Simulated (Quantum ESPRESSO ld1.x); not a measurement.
Si11+, configuration [He] 2s1.

Calculated with ld1.x of Quantum ESPRESSO 7.5: non-relativistic Kohn-Sham, LDA (Slater exchange, Perdew-Zunger correlation), spin-polarised, spherical densities, point nucleus; open shells are filled with parallel spins first.

Energy parts (eV):
| part | energy |
|---|---|
| total | -5592.48 |
| kinetic | 5587.21 |
| electron-nucleus | -11576.40 |
| Hartree | 632.93 |
| exchange-correlation | -236.23 |

Orbitals (lengths in bohr, moments of r in powers of bohr; r(max) is where P^2 peaks):
| orbital | occ. | eigenvalue (eV) | <r> | r(max) |
|---|---|---|---|---|
| 1s up | 1 | -2269.33 | 0.1109 | 0.07295 |
| 1s down | 1 | -2265.76 | 0.1109 | 0.07299 |
| 2s up | 1 | -501.445 | 0.4710 | 0.4063 |
| 2s down | 0 | -484.551 | 0.4739 | 0.4060 |

The highest occupied level is 2s up at -501.44 eV. Spin moment in Bohr magnetons: 1. Summed over all electrons, <r^2> = 0.2920 bohr^2, which gives a Langevin (diamagnetic) susceptibility term of -0.231 x 10^-6 cm^3/mol.

Run on one thread of a shared host, so times are rough (Intel(R) Xeon(R) Processor @ 2.60GHz): 0.53 s of CPU time, 0.57 s wall, 10 iterations on 1781 mesh points.
